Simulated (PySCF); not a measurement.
Absolute configuration from chiroptical data

Theory: TDDFT wB97X-D/aug-cc-pVDZ circular dichroism and optical rotation, one conformer, gas phase (PySCF). Geometry: GFN2-xTB.

Values for one enantiomer of C2H7FSi4, R in 10⁻⁴⁰ esu² cm² (velocity form):
```csv
λ (nm),f,R
304,0.002,+7.3
249,0.002,-14.2
245,0.002,+5.1
214,0.107,+56.2
211,0.069,-50.1
207,0.034,+33.9
199,0.074,-5.8
199,0.166,-36.9
```

[α] at 589.3 nm: +33 deg dm⁻¹ (g/mL)⁻¹ (origin-invariant length gauge).

Question: Which structure gives these signs?
A. C#C[Si@H]1[SiH2][SiH2][Si@@H]1F
B. C#C[Si@@H]1[SiH2][SiH2][Si@H]1F

Answer: B. Its CIP labels in SMILES order are R, R; the other enantiomer gives every sign reversed.

The signs above follow by mirror symmetry from the run on the other enantiomer. Geometry of C#C[Si@H]1[SiH2][SiH2][Si@@H]1F as run:
```xyz
14

C     3.003   -0.129    1.734
C     2.263   -0.014    0.792
Si    1.083    0.127   -0.627
Si   -0.521   -1.626   -0.631
Si   -2.203   -0.091   -0.003
Si   -0.649    1.669   -0.164
F    -0.947    2.511   -1.533
H     3.657   -0.226    2.553
H     1.981    0.328   -1.778
H    -0.709   -2.290   -1.930
H    -0.266   -2.747    0.284
H    -3.409   -0.022   -0.838
H    -2.739   -0.283    1.353
H    -0.546    2.794    0.765
```

Timing: the PySCF run behind this (14 atoms in its input) took 2.1 min (wall time) on one thread of Arm Neoverse V1, with a peak memory of 1.1 GiB. The host was shared with other jobs.
